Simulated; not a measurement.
Coulomb parameter of the 5f shell of the fermium ion Fm2+ in the model configuration [Rn] 5f11 7s1, as a second difference U = [E(n + 0.5) + E(n - 0.5) - 2 E(n)] / (0.5)^2 with all orbitals relaxed. "Bare": the charge of the atom changes with n. "Screened": the 7s shell takes up the change at fixed total charge, which measures U(5f,5f) + U(7s,7s) - 2 U(5f,7s). Calculated with a radial shooting solver on a logarithmic mesh with Libxc functionals: Dirac Kohn-Sham, LDA (Slater exchange, Perdew-Wang correlation), spin-unpolarised, spherical densities, finite nucleus; open shells are shared between the two j in proportion to 2j + 1; Fermi nuclear charge, rms radius 5.89 fm (estimated from 0.836 A^(1/3) + 0.57 fm).

| case | configuration | E - E(n) (eV) |
|---|---|---|
| start | [Rn] 5f11 7s1 | 0.000 |
| bare +0.5 | [Rn] 5f11.5 7s1 | -11.100 |
| bare -0.5 | [Rn] 5f10.5 7s1 | 14.833 |
| screened +0.5 | [Rn] 5f11.5 7s0.5 | -3.425 |
| screened -0.5 | [Rn] 5f10.5 7s1.5 | 4.564 |

U(bare) = 14.930 eV, U(screened by 7s) = 4.555 eV.

Cost: 5 timed runs behind this needed 0.26 to 0.27 s of wall time each (median 0.26 s), on one thread (processor not recorded).
